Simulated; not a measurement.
Intended: HCl2HfO (SMILES [OH][Hf+]([Cl])[Cl]), charge +1, singlet, at a GFN2-xTB geometry (such geometries of metal compounds can be far from the true shape) (the multiplicity is a formal guess) (core potentials on Hf), the program with SVWN5/def2-SVP.

Input for the program:
Input:
```yaml
crystal:
  periodic: [false, false, false]
  atoms:
    - {symbol: Hf, position_ang: [0.26280471, -0.17464589, -0.07919934]}
    - {symbol: Cl, position_ang: [-1.76570135, -0.97875422, 0.31701367]}
    - {symbol: Cl, position_ang: [-0.15420920, 1.91089525, -0.70771294]}
    - {symbol: O, position_ang: [1.43090844, -0.32471141, 1.33459555]}
    - {symbol: H, position_ang: [2.26927275, -0.67420235, 1.66747574]}
basis:
  gaussian:
    orbitals: def2-SVP
hamiltonian:
  xc: {name: SVWN5}
total_charge: 2
```

It wrote (shortened):

```
Functional definition: SVWN5
905 factors; their error is unknown
mean field evaluation 1: about -28265.8415 eV, gradient 1.1e2 eV
mean field evaluation 2: about -28037.7070 eV, gradient 2.3e2 eV
mean field evaluation 4: about -28285.9577 eV, gradient 3.1e1 eV
mean field evaluation 8: about -28288.6253 eV, gradient 8.2e0 eV
mean field evaluation 16: about -28288.4905 eV, gradient 7.0e0 eV
mean field evaluation 32: about -28288.0286 eV, gradient 1.2e1 eV
mean field evaluation 64: about -28288.4862 eV, gradient 9.4e-6 eV
mean field evaluation 96: about -28288.3022 eV, gradient 7.5e0 eV
mean field evaluation 128: about -28258.7310 eV, gradient 5.1e1 eV
mean field -28288.77341366 eV, -1039.5932481326 hartree, gradient 9.6e-6 eV, S^2 0.750000; 11 other end points of the search recorded, 0 dependent functions left out
reference -28288.77347156 eV, -1039.5932502604 hartree; 27, 26 occupied and 60, 61 virtual orbitals, 905 factors
Total energy: -28288.77347156 eV, -1039.5932502604 hartree
```

What went wrong, and how is it mended?

The charge was typed as 2. The run ends without an error, but with the wrong result: -1039.59325 Eh against -1040.19600 Eh for the correct input (378.2 kcal/mol). Signs: <S^2> 0.75 in place of 0.00. Mend: total_charge 1.
```diff
   xc: {name: SVWN5}
-total_charge: 2
+total_charge: 1
```
